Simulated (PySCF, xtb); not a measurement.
trans-dichloroethylene (C₂H₂Cl₂), SMILES C(=C\Cl)/Cl.

Harmonic wavenumbers (cm⁻¹) from GFN2-xTB (xtb 6.7.1) at its own minimum, in rising order: 207, 218, 328, 678, 783, 820, 951, 1148, 1218, 1621, 3083, 3091.

Question: What does TPSSh-D3(BJ)/def2-SVP in PySCF give at its own minimum? (An estimate is asked for; the answer gives what the named calculation found.)

Answer: 215, 231, 350, 777, 827, 851, 923, 1198, 1279, 1649, 3224, 3229. Paired by order, the mean absolute difference is 55 cm⁻¹ and the zero-point energies are 20.2 and 21.1 kcal/mol.
